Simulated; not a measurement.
Cl2O2W, singlet (typed; the unrestricted solution is spin-contaminated), at a GFN2-xTB geometry (such geometries of metal compounds can be far from the true shape) (core potentials on W), with bond 3-1 at 2.2 times its length.

The input:
Input:
```yaml
crystal:
  periodic: [false, false, false]
  atoms:
    - {symbol: W, position_ang: [0.22070827, -0.04383696, 0.07248437]}
    - {symbol: O, position_ang: [1.42106711, -0.59757683, -0.95677366]}
    - {symbol: O, position_ang: [1.30881650, 0.43375895, 3.56148584]}
    - {symbol: Cl, position_ang: [-0.53569036, 1.84374011, -0.68801677]}
    - {symbol: Cl, position_ang: [-1.43039034, -1.45323815, 0.04232223]}
basis:
  gaussian:
    orbitals: def2-TZVP
hamiltonian:
  xc: hf
scf: {lower_state_search: off}
magnetization: {spin_polarized: true}
```

Problem. What does this run give for the total energy, <S^2>?

Solution. 
- total energy = -2270.371078 Ry
- <S^2> = 1.852

The search for a lower state was off and the solution's stability wasn't checked, so a lower Hartree-Fock solution may exist at this geometry.
